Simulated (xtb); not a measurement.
xtb input (GFN2-xTB):

```bash
xtb mol.xyz --gfn 2 --ohess tight --chrg 0 --uhf 1
```
mol.xyz:
```
3

In     0.63782038     0.16681640     0.23838366
H     -0.00057826    -1.87125499    -0.03131997
H     -0.62846802     1.67687861    -0.25359463
```

Output:

```
           -------------------------------------------------
          |                Calculation Setup                |
           -------------------------------------------------

molecular fragmentation (1/2 indicates fragments):
112
# atoms in fragment 1/2:     2     1
 fragment masses (1/2) :      115.83        1.01
CMA distance (Bohr)    :   3.856
constraining FC (au)   :  0.0500

           -------------------------------------------------
          |                 G F N 2 - x T B                 |
           -------------------------------------------------

        Reference                      10.1021/acs.jctc.8b01176
      * Hamiltonian:
        H0-scaling (s, p, d)           1.850000    2.230000    2.230000
        zeta-weighting                 0.500000
      * Dispersion:
        s8                             2.700000
        a1                             0.520000
        a2                             5.000000
        s9                             5.000000
      * Repulsion:
        kExp                           1.500000    1.000000
        rExp                           1.000000
      * Coulomb:
        alpha                          2.000000
        third order                    shell-resolved
        anisotropic                    true
        a3                             3.000000
        a5                             4.000000
        cn-shift                       1.200000
        cn-exp                         4.000000
        max-rad                        5.000000

          ...................................................
          :                      SETUP                      :
          :.................................................:
          :  # basis functions                  12          :
          :  # atomic orbitals                  11          :
          :  # shells                            5          :
          :  # electrons                         5          :
          :  max. iterations                   250          :
          :  Hamiltonian                  GFN2-xTB          :
          :  restarted?                      false          :
          :  GBSA solvation                  false          :
          :  PC potential                    false          :
          :  electronic temp.          300.0000000     K    :
          :  accuracy                    1.0000000          :
          :  -> integral cutoff          0.2500000E+02      :
          :  -> integral neglect         0.1000000E-07      :
          :  -> SCF convergence          0.1000000E-05 Eh   :
          :  -> wf. convergence          0.1000000E-03 e    :
          :  Broyden damping             0.4000000          :
          :  net charge                          0          :
          :  unpaired electrons                  1          :
          ...................................................

[...]
     2   1 H    0.851 --     1 In   0.614     3 H    0.237
     3   1 H    0.851 --     1 In   0.614     2 H    0.237
 ---------------------------------------------------------------------------

Topologies differ in total number of bonds
Writing topology from bond orders to xtbtopo.mol

molecular dipole:
                 x           y           z       tot (Debye)
 q only:        0.617       0.131       0.246
   full:        0.818       0.173       0.327       2.281
molecular quadrupole (traceless):
                xx          xy          yy          xz          yz          zz
 q only:        2.163       1.184      -3.996       0.128       0.420       1.833
Molecule has the following symmetry elements: (C2) 2*(sigma)
It seems to be the C2v point group
  q+dip:        2.483       1.216      -3.724       0.547       0.439       1.241
   full:        3.259       1.996      -7.317      -0.409       0.696       4.058

           -------------------------------------------------
          |                Geometry Summary                 |
           -------------------------------------------------

      molecular mass/u    :      116.8339681
   center of mass at/Å    :        0.6305066       0.1239544       0.2351397
  moments of inertia/u·Å² :        0.2228537E+01   0.6719156E+01   0.8947693E+01
rotational constants/cm⁻¹ :        0.7564440E+01   0.2508891E+01   0.1884020E+01

           -------------------------------------------------
          |               Frequency Printout                |
           -------------------------------------------------
 projected vibrational frequencies (cm⁻¹)
eigval :       -0.00    -0.00    -0.00    -0.00     0.00     0.00
eigval :      240.08   609.85   749.76
 reduced masses (amu)
   1:  2.35   2: 24.67   3:111.43   4: 91.90   5:111.73   6:  1.96   7:  2.25   8:  1.73
   9:  2.48
 IR intensities (km·mol⁻¹)
   1: 88.27   2:  0.29   3:  0.77   4:  2.08   5:  1.46   6: 29.50   7: 71.66   8:173.73
   9:224.88
 Raman intensities (Ä⁴*amu⁻¹)
   1:  0.00   2:  0.00   3:  0.00   4:  0.00   5:  0.00   6:  0.00   7:  0.00   8:  0.00
   9:  0.00
 output can be read by thermo (or use thermo option).
 writing <g98.out> molden fake output.
 recommended (thermochemical) frequency scaling factor: 1.0
           -------------------------------------------------
          |             Thermodynamic Functions             |
           -------------------------------------------------

c2v symmetry found (for desy threshold:  0.10E+00) used in thermo

          ...................................................
          :                      SETUP                      :
          :.................................................:
          :  # frequencies                           3      :
          :  # imaginary freq.                       0      :
          :  linear?                             false      :
          :  only rotor calc.                    false      :
          :  symmetry                              c2v      :
          :  rotational number                       2      :
          :  scaling factor                  1.0000000      :
          :  rotor cutoff                   50.0000000 cm⁻¹ :
          :  imag. cutoff                  -20.0000000 cm⁻¹ :
          :.................................................:

    mode    ω/cm⁻¹     T·S(HO)/kcal·mol⁻¹    T·S(FR)/kcal·mol⁻¹   T·S(vib)
   ------------------------------------------------------------------------
       1    240.08    -0.53734 ( 99.81%)    -0.58829 (  0.19%)    -0.53744
   ------------------------------------------------------------------------

   temp. (K)  partition function   enthalpy   heat capacity  entropy
                                   cal/mol     cal/K/mol   cal/K/mol   J/K/mol
 298.15  VIB   1.58                  470.248      3.526      2.488
         ROT   442.                  888.752      2.981     15.086
         INT   699.                 1359.000      6.507     17.574
         TR   0.122E+28             1481.254      4.968     40.164
         TOT                        2840.2543    11.4748    57.7380   241.5756

       T/K    H(0)-H(T)+PV         H(T)/Eh          T*S/Eh         G(T)/Eh
   ------------------------------------------------------------------------
    298.15    0.452623E-02    0.817060E-02    0.274332E-01   -0.192626E-01
   ------------------------------------------------------------------------

         :::::::::::::::::::::::::::::::::::::::::::::::::::::
         ::                  THERMODYNAMIC                  ::
         :::::::::::::::::::::::::::::::::::::::::::::::::::::
         :: total free energy          -2.193088292297 Eh   ::
         ::.................................................::
         :: total energy               -2.173825722459 Eh   ::
         :: zero point energy           0.003644366111 Eh   ::
Note: The following floating-point exceptions are signalling: IEEE_DENORMAL
normal termination of xtb
         :: G(RRHO) w/o ZPVE           -0.022906935948 Eh   ::
         :: G(RRHO) contrib.           -0.019262569837 Eh   ::
         :::::::::::::::::::::::::::::::::::::::::::::::::::::

optimized geometry written to: xtbopt.xyz

           -------------------------------------------------
          | TOTAL ENERGY               -2.173825722459 Eh   |
          | TOTAL ENTHALPY             -2.165655123069 Eh   |
          | TOTAL FREE ENERGY          -2.193088292297 Eh   |
          | GRADIENT NORM               0.000048384432 Eh/α |
          | HOMO-LUMO GAP               4.424937791468 eV   |
           -------------------------------------------------

------------------------------------------------------------------------
------------------------------------------------------------------------
 total:
 SCF:
 ANC optimizer:
 analytical hessian:
```
